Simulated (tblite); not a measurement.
C₇H₈.
Numbering: `[CH2:1]=[C:2]([CH3:3])[C:4]1=[CH:5][C:6]1=[CH2:7]` (hydrogens: H8, H9 on C1; H10, H11, H12 on C3; H13 on C5; H14, H15 on C7)

Computed with GFN2-xTB (tblite), gas phase: Langevin dynamics at 200 K from the optimised GFN2-xTB geometry, time step 0.5 fs, friction 0.01 fs⁻¹, 2000 steps. The instantaneous temperature is 2·E(kin)/(3Nk) with all 3N coordinates.

```csv
t (fs),T (K),E(pot) above start (eV),C1=C2 (Å),C2–C3 (Å),C2–C4 (Å),C4=C5 (Å),C5–C6 (Å),C1–H8 (Å),C1–C2–C4–C5 (°)
0,160,0.000,1.336,1.502,1.426,1.337,1.442,1.076,180
25,60,0.163,1.328,1.481,1.430,1.333,1.457,1.098,167
50,108,0.231,1.346,1.520,1.414,1.370,1.451,1.068,163
75,162,0.170,1.350,1.498,1.405,1.341,1.449,1.077,179
100,118,0.258,1.357,1.504,1.441,1.318,1.418,1.085,-155
125,152,0.186,1.330,1.505,1.426,1.318,1.453,1.069,-146
150,162,0.215,1.323,1.528,1.421,1.355,1.464,1.065,-169
175,169,0.271,1.322,1.507,1.387,1.352,1.429,1.074,165
200,152,0.359,1.355,1.501,1.428,1.303,1.404,1.090,151
225,198,0.261,1.333,1.473,1.438,1.315,1.484,1.070,177
250,238,0.216,1.315,1.502,1.470,1.346,1.414,1.072,-164
275,128,0.286,1.325,1.521,1.429,1.382,1.461,1.095,-141
300,112,0.341,1.361,1.490,1.431,1.328,1.437,1.046,-160
325,229,0.205,1.360,1.472,1.420,1.323,1.444,1.071,-176
350,183,0.367,1.308,1.509,1.463,1.358,1.463,1.106,169
375,216,0.320,1.311,1.494,1.451,1.340,1.449,1.067,-172
400,212,0.303,1.356,1.516,1.447,1.320,1.459,1.058,-149
425,160,0.462,1.366,1.517,1.413,1.338,1.447,1.123,-140
450,198,0.352,1.335,1.494,1.438,1.341,1.401,1.075,-149
475,216,0.293,1.317,1.455,1.417,1.331,1.465,1.038,-167
500,184,0.477,1.345,1.541,1.481,1.325,1.427,1.136,178
525,309,0.240,1.343,1.500,1.392,1.337,1.454,1.075,173
550,193,0.408,1.343,1.499,1.432,1.329,1.428,1.044,-171
575,226,0.258,1.332,1.510,1.385,1.346,1.436,1.127,180
600,168,0.301,1.335,1.530,1.479,1.342,1.414,1.092,-176
625,180,0.443,1.331,1.507,1.431,1.357,1.493,1.008,165
650,222,0.476,1.347,1.466,1.474,1.328,1.444,1.138,167
675,194,0.431,1.353,1.494,1.391,1.381,1.450,1.119,-171
700,172,0.407,1.330,1.492,1.485,1.351,1.420,1.045,-152
725,176,0.356,1.328,1.508,1.441,1.363,1.492,1.061,-146
750,274,0.292,1.364,1.500,1.448,1.342,1.414,1.094,-164
775,191,0.378,1.351,1.467,1.406,1.334,1.439,1.064,-172
800,172,0.305,1.334,1.511,1.424,1.366,1.423,1.074,-179
825,209,0.344,1.339,1.501,1.431,1.312,1.439,1.116,-156
850,210,0.382,1.352,1.515,1.434,1.338,1.441,1.086,-129
875,210,0.421,1.332,1.522,1.385,1.356,1.432,1.045,-141
900,183,0.445,1.365,1.481,1.419,1.353,1.432,1.107,-168
925,238,0.457,1.363,1.481,1.449,1.333,1.454,1.035,-173
950,240,0.422,1.319,1.523,1.452,1.347,1.417,1.086,178
975,206,0.477,1.306,1.496,1.415,1.368,1.464,1.116,177
1000,223,0.285,1.343,1.500,1.437,1.334,1.450,1.031,-169
```

Task: From 500 fs on, how do temperature and potential energy compare with equipartition?

Result: The mean temperature of these 21 frames is 209 K against the target 200 K, and the mean potential energy 0.38 eV against 39 × kT/2 = 0.34 eV for 39 classical harmonic modes. For 15 atoms in a canonical ensemble the temperature itself scatters by T·√(2/(3N)) = 42 K; here its standard deviation is 35 K. The whole run lasts only 10 friction times of 100 fs, so these averages carry a wide statistical error.

Task: How much do the listed bonds fluctuate from 500 fs on?

Result: 
```tsv
bond	at the start (Å)	mean (Å)	standard deviation (Å)
C1=C2	1.336	1.341	0.014
C2–C3	1.502	1.502	0.018
C2–C4	1.426	1.433	0.030
C4=C5	1.337	1.345	0.016
C5–C6	1.442	1.441	0.021
C1–H8	1.076	1.081	0.037
```

The motion is classical and holds no zero-point motion.

The cost below is that of the whole dynamics run. On an Intel Xeon at 2.50 GHz with one thread, shared host, this took 28 s and 0.18 GiB of memory at its peak.
